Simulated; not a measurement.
`NB(N)Cl` + `COB(F)F` → `COB(N)N` + `FB(F)Cl`  (redistribution)

Gas-phase electronic energies from the program, PBE0-D4/def2-TZVP geometries. CBS: MP2 limit from def2 TZ/QZ plus the TZ coupled-cluster correction, frozen cores. DFT in def2-TZVPP. Each species was taken in one conformer, which may not be the lowest.

`NB(N)Cl`:

Z-matrix (Å, degrees):
```
N
B 1 1.404
H 1 1.003 2 121.8
H 1 1.004 2 123.7 3 180.0
N 2 1.404 1 124.6 3 180.0
Cl 2 1.790 1 117.7 3 0.0
H 5 1.003 2 121.8 1 -180.0
H 5 1.004 2 123.7 1 -0.0
```

`COB(F)F`:

```xyz
8

C    -0.964   -0.424    0.285
O    -0.178    0.293   -0.650
B     1.119    0.556   -0.453
F     1.786    1.230   -1.372
F     1.778    0.171    0.634
H    -1.795    0.209    0.599
H    -1.362   -1.314   -0.205
H    -0.384   -0.721    1.161
```

`COB(N)N`:

```xyz
12

C    -1.620    0.795   -0.211
O    -0.931   -0.423   -0.230
B     0.426   -0.473    0.023
N     1.177    0.699    0.308
N     1.021   -1.757   -0.021
H    -2.670    0.596   -0.432
H    -1.566    1.281    0.772
H    -1.239    1.492   -0.968
H     2.162    0.684    0.494
H     0.775    1.616    0.345
H     0.473   -2.573   -0.222
H     1.993   -1.937    0.142
```

`FB(F)Cl`:

Z-matrix (Å, degrees):
```
B
F 1 1.310
Cl 1 1.740 2 120.5
F 1 1.310 2 119.0 3 180.0
```

```csv
level,ΔE (eV)
r2SCAN0,0.45
CCSD/def2-TZVPP,0.44
```

(1) What does CCSD(T)/CBS give? (Best estimate.)

Largest T1 diagnostic among the species: 0.012.

Results:

(1) The program gave: +0.44 eV. The listed levels differ from it by 0.01, 0.00 eV.

From BLYP to BHLYP (50 % exact exchange), in def2-TZVPP and without D4, ΔE moves by +0.04 eV. In def2-TZVPP, CCSD(T) changes the Hartree–Fock value by −0.08 eV (the triples alone add −0.01 eV) and MP2 changes it by −0.07 eV. Leaving LDA and LC-ωPBE aside and taking each functional with its dispersion term where it has one, the values, not all of them listed here, spread over 0.07 eV, from revPBE-D4 to BHLYP-D4.

CCSD(T)/CBS has its own doubt, a few kJ/mol and more with outer-core shells, so smaller differences from it don't rank the levels.

Wall-clock times of runs on species here (4 to 12 atoms): revPBE-D4/def2-TZVPP single point (4 runs), 0.9 to 2 s each on 2 to 4 threads; LC-wPBE/def2-TZVPP single point (2 runs), 1.1 to 1.9 s each on 4 threads; PBE0-D4/def2-TZVPP single point (4 runs), 1.2 to 2.8 s each on 2 to 4 threads; BHLYP-D4/def2-TZVPP single point (4 runs), 1.2 to 2.7 s each on 2 to 4 threads; CCSD(T)/def2-TZVPP single point (4 runs), 6 s to 2.3 min each on 2 to 4 threads; PBE0-D4/def2-TZVP vibrational analysis (4 runs), 17 s to 1.9 min each on 2 to 4 threads. The processor was Arm Neoverse V2 (where recorded). Some hosts were shared, and the program was a development build.
